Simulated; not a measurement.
Basis-set extrapolation for `CCC[SiH2]S` (PBE0-D4/def2-TZVP geometry, frozen core). Multiplicity 1, RHF reference.

```tsv
	def2-TZVPP	def2-QZVPP
HF	-805.996078	-806.022099
MP2 correlation	-0.837054	-0.895355
CCSD(T) correlation	-0.943826	not run
```

Energies in hartree. Use E(X) = E(∞) + A·exp(−7.88·√X) for Hartree–Fock and E(X) = E(∞) + B·X^(−2.97) for correlation, with X = 3 and 4, and add CCSD(T) minus MP2 of the smaller set to the MP2 limit.

**Question.** What is the CCSD(T) energy at the basis-set limit?

**Answer.** HF limit: -806.022099 + (-0.026021) × 0.13774 = -806.02568. MP2 limit: -0.895355 + (-0.058301) × 0.74074 = -0.93854. Higher-order term: -0.943826 − (-0.837054) = -0.10677. Total: -807.07099 hartree, 82.3 kcal/mol below CCSD(T)/def2-TZVPP.

Wall-clock time of a run on this molecule: PBE0-D4/def2-TZVP relaxation, 12 s. It ran on one NVIDIA H100 GPU, with 2 threads of AMD EPYC 7R13. Shared host and GPU; development build.
